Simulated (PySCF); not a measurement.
Highest occupied level (eV) of eight compounds of closed-shell metals: PBE beside B3LYP, computed with PySCF for isolated molecules in the bases named; differences from unrounded values. The eight are the first of their class met in an unordered collection, after screening for sound electronic states; none was chosen by its value. Each molecule has one DFT geometry for both levels.

```csv
molecule,basis,B3LYP,PBE,difference
"Ga(H)2(Me)(PH3) (CH8GaP), SMILES P.[CH3][GaH2] (of its parts, which are bonded in the computed structure), neutral, multiplicity 1",def2-TZVP,-7.22,-6.24,0.98
"BrFGaH2N, SMILES [NH2][Ga]([F])[Br]",def2-TZVP,-7.83,-6.65,1.18
"Al(F)3(MeCN) (C₂H₃AlF₃N), SMILES C(C)#N.[Al]([F])([F])[F] (of its parts, which are bonded in the computed structure), neutral, multiplicity 1",def2-TZVP,-9.68,-7.93,1.75
"Ga(F)2(Cl)(NH3) (ClF₂GaH₃N), SMILES N.[F][Ga]([F])[Cl] (of its parts, which are bonded in the computed structure), neutral, multiplicity 1",def2-TZVP,-8.63,-7.43,1.20
"Al(Me)(SH)2 (CH5AlS2), SMILES [Al]([SH])([SH])[CH3]",def2-TZVP,-7.25,-6.31,0.94
"AlH₇OSi₂, SMILES [SiH3][Al]([SiH3])[OH]",def2-TZVP,-6.71,-5.86,0.85
"Ga(CF3)(H)2 (CH2F3Ga), SMILES F[C](F)(F)[GaH2]",def2-TZVP,-8.43,-7.16,1.27
"Al(All)(Cl)(F) (C3H5AlClF), SMILES C=C[CH2][Al]([F])[Cl]",def2-TZVP,-7.19,-6.31,0.88
```

PBE lies below B3LYP in 0 and above it in 8 of the eight; the mean signed difference is 1.13 and the largest 1.75 eV.
